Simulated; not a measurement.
Reactions of AlClH7NSi2, SMILES `[SiH3][NH][AlH][SiH2]Cl`.

Computed with an electronic-structure code on PBE0-D4/def2-TZVP structures; ΔE is electronic, products minus reactants. CBS: MP2 limit from def2 TZ/QZ plus the TZ coupled-cluster correction, frozen cores. This one scheme is used for every species. def2 core potentials past Kr. For Ge, Se, Te outer-core shells are correlated without core-valence functions, which leaves a few kJ/mol of doubt a bond. Scalar relativity is left out up to krypton. Each species was taken in one conformer, which may not be the lowest.

**Question.** Order these by ΔE at CCSD(T)/CBS, lowest first. (Estimate.)
A. `[SiH3][NH][AlH][SiH2]Cl` + `NC(F)[TeH]` → `[SiH3][NH][AlH][TeH]` + `NC(F)[SiH2]Cl`
B. `[SiH3][NH][AlH][SiH2]Cl` + `C=CN[SiH3]` → `C=CN([SiH3])[SiH2]Cl` + `[AlH2][NH][SiH3]`
C. `[SiH3][NH][AlH][SiH2]Cl` + CH₃NH₂ → `[AlH2][SiH2]Cl` + `NCN[SiH3]`
D. `[SiH3][NH][AlH][SiH2]Cl` + `B[Se][SiH2]F` → `B[Se][SiH2]Cl` + `F[SiH2][AlH][NH][SiH3]`
E. `[SiH3][NH][AlH][SiH2]Cl` + `[NH2][GeH2][Cl]` → `[SiH3][NH][AlH][Cl]` + `[NH2][GeH2][SiH2]Cl`

**Answer.** A (-1.59 eV), E (-0.88 eV), B (-0.55 eV), D (+0.14 eV), C (+1.76 eV).

Largest T1 diagnostic: 0.013, for `B[Se][SiH2]F`.

Wall-clock times of runs on species here: PBE0-D4/def2-TZVP vibrational analysis (8 runs), 25 s to 4 min each. They ran on 2 to 4 threads of various AMD EPYC and Arm Neoverse processors (where recorded), plus one NVIDIA H100 GPU for one of the runs. Some shared hosts and GPUs; development build.
